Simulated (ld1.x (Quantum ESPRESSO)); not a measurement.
Dy (Z = 66): RRKJ pseudisation with PBE, scalar-relativistic reference atom.

```
Element                 : dysprosium
Generator               : ld1.x (Quantum ESPRESSO) 7.5
Type                    : norm-conserving RRKJ (Kleinman–Bylander form)
Functional              : PBE
Relativity              : scalar-relativistic
Frozen core             : [Kr] 4d10
Valence charge          : 20
Reference configuration : 4f10 5s2 5p6 5d0 6s2 6p0
Partial waves           : 5p (bound): rc 2.55 bohr; 5d (bound, empty): rc 2.10 bohr; 4f (bound): rc 1.25 bohr; 5s (bound): rc 2.05 bohr
Local potential         : the s channel
Core correction         : none
rho0                    : 0.02
```

Occupied shells without a wave of their own: 6s. They enter only through the test configuration that unscreens the potential.

Q: Estimate the cutoffs (Ry, on a coarse ladder) from which the occupation-weighted sum of valence levels, in a spherical-Bessel basis at the reference potential, stays within 10 and 1 mRy of its value at 400 Ry.

A: 180 Ry and 260 Ry.

Q: Does the potential have ghost states?

A: No extra level below or beside the all-electron valence levels (p, d, f, s tested).

Q: Which valence shell sets the plane-wave cutoff?

A: 4f: its level needs 180 Ry to come within 1 mRy, against 40 Ry for 5s.

Q: Tests: 4f10 5s2 5p6 5d0 6s1 6p0; 4f10 5s2 5p6 5d0 6s0 6p0; 4f9 5s2 5p6 5d0 6s0 6p0; 4f10 5s2 5p6 5d0.5 6s1.5 6p0; 4f10 5s2 5p5 5d0 6s2 6p0; 4f9 5s2 5p6 5d1 6s2 6p0; 4f10 5s2 5p6 5d0 6s1 6p1. Which has the largest error in its energy relative to the reference configuration, and how large is it?

A: 4f9 5s2 5p6 5d0 6s0 6p0, with -4519 meV (all-electron minus pseudo) on +43.56 eV.

The calculation behind this took 3 s (wall time) on one thread (processor not recorded).
